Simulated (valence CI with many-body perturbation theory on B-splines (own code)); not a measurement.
# E1 line list for Bk90+

Computed by relativistic CI+MBPT: five valence electrons over a frozen Dirac-Fock core [He], radial functions for each j: 11 s, 11 p, 10 d, 8 f, 5 g, 2 h, with the one-electron correlation potential Σ1 (screened to all orders), the two-electron term Σ2, the three-electron term Σ3, Breit, model QED; selected single and double excitations, second order for the rest, scaled by the run's own slope (own B-spline code, finite nucleus).

The last digits are not significant, and no measured levels were compared; by estimate large intervals hold to a few tenths of a per cent, small ones and those within an open d or f shell to about a per cent. Among the levels kept, up to 7600 cm⁻¹ of a level comes from second order outside the variational space, and about a tenth of that is noise between levels of different J, which matters for small intervals.

Lines 101 to 150 of 600 in falling wavelength, among levels below 2005.9 Ry, chosen from the strongest by gf and those to the six lowest levels. Wavelengths and rates use the calculated energies. Electric multipoles are in the length gauge, E1 and E2 with the static RPA response of the core. Weak lines are less certain than strong ones. Lines between different terms over intervals too small for the method are left out, as are lines whose strength nearly cancels. The highest levels of a list are the least certain.

Levels are named by their leading jj configuration (3d3/2^4 stands for four electrons in 3d with j = 3/2), which in mixed levels can hold well under half, so a name can repeat and another be missing. Letters in brackets count levels of one name in rising energy.

```tsv
λ vac (Å)	Upper	Lower	A (s⁻¹)	S (a.u.)
8.301	(2s^2 2p1/2^2 6f5/2) J=5/2	(2s^2 2p1/2^2 5d3/2) J=3/2	4.47e+13	7.58e-02
8.212	(2s^2 2p1/2^2 6d5/2) J=5/2	(2s^2 2p1/2^2 5p3/2) J=3/2	2.75e+13	4.51e-02
7.900	(2s^2 2p1/2^2 6s) J=1/2	(2s^2 2p1/2^2 5p1/2) J=1/2	8.64e+12	4.20e-03
7.868	(2s 2p1/2^2 2p3/2 3p3/2) J=5/2 [a]	(2s 2p1/2^2 2p3/2 3s) J=3/2 [b]	1.66e+12	2.40e-03
7.703	(2s^2 2p1/2 2p3/2 3d3/2) J=5/2 [b]	(2s^2 2p1/2 2p3/2 3p1/2) J=3/2 [b]	9.80e+12	1.33e-02
7.673	(2s^2 2p1/2 2p3/2 3d3/2) J=3/2 [b]	(2s^2 2p1/2 2p3/2 3p1/2) J=3/2 [b]	9.87e+12	8.81e-03
7.649	(2s^2 2p1/2^2 6p1/2) J=1/2	(2s^2 2p1/2^2 5s) J=1/2	2.04e+13	9.02e-03
7.600	(2s^2 2p1/2 2p3/2 3d3/2) J=1/2 [b]	(2s^2 2p1/2 2p3/2 3p1/2) J=3/2 [b]	1.18e+13	5.12e-03
7.524	(2s^2 2p1/2 2p3/2 3d5/2) J=3/2 [a]	(2s 2p1/2^2 2p3/2 3s) J=3/2 [a]	8.07e+12	6.79e-03
7.518	(2s 2p1/2^2 2p3/2 3d3/2) J=5/2 [a]	(2s 2p1/2^2 2p3/2 3p1/2) J=3/2 [a]	8.00e+12	1.01e-02
7.505	(2s 2p1/2^2 2p3/2 3d3/2) J=5/2 [a]	(2s 2p1/2^2 2p3/2 3p1/2) J=5/2	9.17e+12	1.15e-02
7.505	(2s 2p1/2^2 2p3/2 3d3/2) J=5/2 [b]	(2s 2p1/2^2 2p3/2 3p1/2) J=3/2 [b]	1.64e+13	2.05e-02
7.502	(2s^2 2p1/2 2p3/2 3d3/2) J=5/2 [a]	(2s^2 2p1/2 2p3/2 3p1/2) J=5/2	3.88e+12	4.85e-03
7.495	(2s 2p1/2^2 2p3/2 3d3/2) J=3/2 [b]	(2s 2p1/2^2 2p3/2 3p1/2) J=3/2 [b]	7.46e+12	6.20e-03
7.491	(2s 2p1/2^2 2p3/2 3d3/2) J=3/2 [b]	(2s 2p1/2^2 2p3/2 3p1/2) J=1/2	9.48e+12	7.87e-03
7.488	(2s^2 2p3/2^2 3d3/2) J=7/2	(2s^2 2p3/2^2 3p1/2) J=5/2	1.72e+13	2.85e-02
7.482	(2s^2 2p1/2^2 3d3/2) J=3/2	(2s^2 2p1/2^2 3p1/2) J=1/2	1.73e+13	1.43e-02
7.479	(2s^2 2p3/2^2 3p3/2) J=3/2 [a]	(2s^2 2p3/2^2 3s) J=1/2	3.06e+12	2.52e-03
7.475	(2s 2p1/2^2 2p3/2 3d3/2) J=3/2 [a]	(2s 2p1/2^2 2p3/2 3p1/2) J=3/2 [a]	1.39e+13	1.14e-02
7.475	(2s^2 2p3/2^2 3d3/2) J=3/2 [a]	(2s^2 2p3/2^2 3p1/2) J=3/2	1.34e+13	1.11e-02
7.474	(2s^2 2p3/2^2 3d3/2) J=5/2	(2s^2 2p3/2^2 3p1/2) J=3/2	8.01e+12	9.91e-03
7.474	(2s^2 2p3/2^2 3d3/2) J=3/2 [a]	(2s^2 2p3/2^2 3p1/2) J=5/2	3.33e+12	2.75e-03
7.473	(2s^2 2p3/2^2 3d3/2) J=5/2	(2s^2 2p3/2^2 3p1/2) J=5/2	9.15e+12	1.13e-02
7.467	(2s^2 2p3/2^2 3d3/2) J=3/2 [b]	(2s^2 2p3/2^2 3p1/2) J=1/2	1.69e+13	1.39e-02
7.463	(2s^2 2p1/2 2p3/2 3p3/2) J=1/2 [a]	(2s^2 2p1/2 2p3/2 3s) J=3/2 [b]	5.82e+12	2.39e-03
7.463	(2s 2p1/2^2 2p3/2 3d3/2) J=3/2 [a]	(2s 2p1/2^2 2p3/2 3p1/2) J=5/2	3.64e+12	2.98e-03
7.460	(2s 2p1/2^2 2p3/2 3d3/2) J=7/2	(2s 2p1/2^2 2p3/2 3p1/2) J=5/2	1.73e+13	2.84e-02
7.458	(2s^2 2p1/2 2p3/2 3d3/2) J=5/2 [a]	(2s^2 2p1/2 2p3/2 3p1/2) J=3/2 [a]	1.34e+13	1.64e-02
7.451	(2s^2 2p1/2 2p3/2 3d3/2) J=3/2 [a]	(2s^2 2p1/2 2p3/2 3p1/2) J=3/2 [a]	6.54e+12	5.34e-03
7.450	(2s 2p1/2^2 2p3/2 3p3/2) J=3/2 [a]	(2s 2p1/2^2 2p3/2 3s) J=3/2 [a]	1.07e+13	8.74e-03
7.444	(2s^2 2p3/2^2 3d3/2) J=1/2	(2s^2 2p3/2^2 3p1/2) J=3/2	1.73e+13	7.04e-03
7.443	(2s^2 2p1/2 2p3/2 3p3/2) J=3/2 [a]	(2s^2 2p1/2 2p3/2 3s) J=3/2 [b]	1.35e+13	1.10e-02
7.442	(2s^2 2p1/2 2p3/2 3d5/2) J=7/2 [a]	(2s 2p1/2^2 2p3/2 3s) J=5/2	9.68e+12	1.57e-02
7.440	(2s^2 2p3/2^2 3p3/2) J=5/2	(2s^2 2p3/2^2 3s) J=3/2	1.18e+13	1.44e-02
7.434	(2s^2 2p1/2 2p3/2 3d5/2) J=5/2 [b]	(2s 2p1/2^2 2p3/2 3s) J=3/2 [a]	3.72e+12	4.53e-03
7.433	(2s^2 2p1/2 2p3/2 3p3/2) J=5/2 [a]	(2s^2 2p1/2 2p3/2 3s) J=5/2	9.37e+11	1.14e-03
7.433	(2s^2 2p3/2^2 3p3/2) J=1/2	(2s^2 2p3/2^2 3s) J=3/2	2.50e+13	1.01e-02
7.430	(2s^2 2p1/2 2p3/2 3d3/2) J=7/2	(2s^2 2p1/2 2p3/2 3p1/2) J=5/2	1.75e+13	2.84e-02
7.429	(2s^2 2p1/2 2p3/2 3d3/2) J=3/2 [a]	(2s^2 2p1/2 2p3/2 3p1/2) J=1/2	9.70e+12	7.85e-03
7.429	(2s 2p1/2^2 2p3/2 3d3/2) J=1/2 [a]	(2s 2p1/2^2 2p3/2 3p1/2) J=3/2 [a]	1.80e+13	7.27e-03
7.426	(2s 2p1/2^2 2p3/2 3p3/2) J=5/2 [b]	(2s 2p1/2^2 2p3/2 3s) J=3/2 [b]	2.25e+13	2.72e-02
7.408	(2s 2p1/2^2 2p3/2 3d3/2) J=1/2 [b]	(2s 2p1/2^2 2p3/2 3p1/2) J=1/2	1.57e+13	6.28e-03
7.403	(2s^2 2p1/2 2p3/2 3p3/2) J=1/2 [a]	(2s^2 2p1/2 2p3/2 3s) J=1/2	1.59e+13	6.38e-03
7.392	(2s^2 2p1/2 2p3/2 3p3/2) J=3/2 [a]	(2s^2 2p1/2 2p3/2 3s) J=5/2	2.99e+12	2.39e-03
7.383	(2s^2 2p1/2 2p3/2 3p3/2) J=3/2 [a]	(2s^2 2p1/2 2p3/2 3s) J=1/2	6.06e+12	4.82e-03
7.378	(2s^2 2p1/2 2p3/2 3p3/2) J=7/2	(2s^2 2p1/2 2p3/2 3s) J=5/2	2.56e+13	4.06e-02
7.376	(2s^2 2p1/2 2p3/2 3d3/2) J=1/2 [a]	(2s^2 2p1/2 2p3/2 3p1/2) J=1/2	1.59e+13	6.29e-03
7.371	(2s^2 2p3/2^2 3p3/2) J=7/2	(2s^2 2p3/2^2 3s) J=5/2	2.59e+13	4.09e-02
7.367	(2s^2 2p3/2^2 3p3/2) J=5/2	(2s^2 2p3/2^2 3s) J=5/2	1.37e+13	1.62e-02
7.360	(2s^2 2p1/2 2p3/2 3p3/2) J=5/2 [a]	(2s^2 2p1/2 2p3/2 3s) J=3/2 [a]	2.52e+13	2.97e-02
```

The run behind this needed 4.1 min of wall time on one thread of Arm Neoverse N1. The host was shared with other jobs.
